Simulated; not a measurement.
One composition, many first guesses: Zn(Et)(OH), drawn as C[CH2][Zn][OH]. Multiplicity 1 throughout.

Start A:

```xyz
10

Zn     0.1963     0.7844     1.1922
C     -0.4944    -0.5278    -0.1707
C      0.2809    -0.5059    -1.4825
H     -1.5307    -0.2513    -0.3653
H     -0.5031    -1.5424     0.2190
H      1.0867     0.2247    -1.4598
H     -0.3693    -0.2817    -2.3283
H      0.7263    -1.4886    -1.6592
O      0.0548     1.4701     2.7823
H      0.5524     2.1185     3.2724
```
Charge 0, spin multiplicity 1.

Level of theory: PBE0/def2-TZVP, restricted.

```tsv
	start	first stationary point	final structure	point group; torsions O9-Zn1-C2-C3, Zn1-C2-C3-H6 (°)	ΔE (kcal/mol)
A	torsions set: O9-Zn1-C2-C3 = 180 deg, Zn1-C2-C3-H6 = 0 deg	minimum	same bonds	C1; -118, -61	0.0
B	torsions set: O9-Zn1-C2-C3 = -60 deg, Zn1-C2-C3-H6 = 180 deg	minimum	same bonds	C1; -104, 180	0.0
C	reference geometry (rough xTB geometry)	minimum	same bonds	C1; 106, 60	0.0
D	torsions set: O9-Zn1-C2-C3 = 0 deg, Zn1-C2-C3-H6 = 90 deg	probably a shallow saddle point (Cs; mode on H; against the end: another conformation or arrangement)	same bonds	C1; 106, 60	0.0
E	torsions set: O9-Zn1-C2-C3 = 60 deg, Zn1-C2-C3-H6 = 120 deg	minimum	same bonds	C1; 103, 60	0.0
F	torsions set: O9-Zn1-C2-C3 = -60 deg, Zn1-C2-C3-H6 = 0 deg	minimum	same bonds	C1; -103, -60	0.0
G	flat 2D drawing taken as the geometry	minimum	same bonds	C1; -106, -60	0.0
```

A symmetric start tends to keep its symmetry and may stop on a saddle point; such points were followed down their imaginary modes. ΔE is the electronic energy of the final structure above the lowest one found. Bonds are judged by distance (1.2 times the sum of covalent radii, 1.32 for bridging hydrogen, 1.5 where pieces are held stiffly; atoms across a flat four-ring of two O, N, S or halogen bridges, and doubly bridged s-block atoms, are not joined). These are local relaxations, not a global search.
G: The run left the plane of its flat start without a push: numerical noise or an electronic solution of lower symmetry broke it.
